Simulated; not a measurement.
Harmonic frequencies (cm⁻¹) at PBE0-D4/def2-TZVP from the program: 45, 64, 89, 106, 115, 146, 283, 354, 409, 501, 521, 530, 573, 646, 712, 771, 872, 890, 916, 936, 939, 979, 1003, 1134, 1191, 1259, 1380, 2186, 2208, 2215, 2224, 2231, 2585, 2673, 3012, 3054.

Each molecule was computed in one conformer, which needn't be the lowest.

Question: Which molecule is it?
A. `B[SiH2]CS[SiH3]`
B. `FC(F)([SiH3])[SiH3]`
C. `CB[BH][GaH2]`
D. `BCS[SiH2][SiH3]`

Answer: D.

Wall-clock times of runs on species here: PBE0-D4/def2-TZVP vibrational analysis (4 runs), 2.2 to 4.6 min each. They ran on 4 threads of Arm Neoverse V1 or Arm Neoverse V2. Shared hosts; development build.
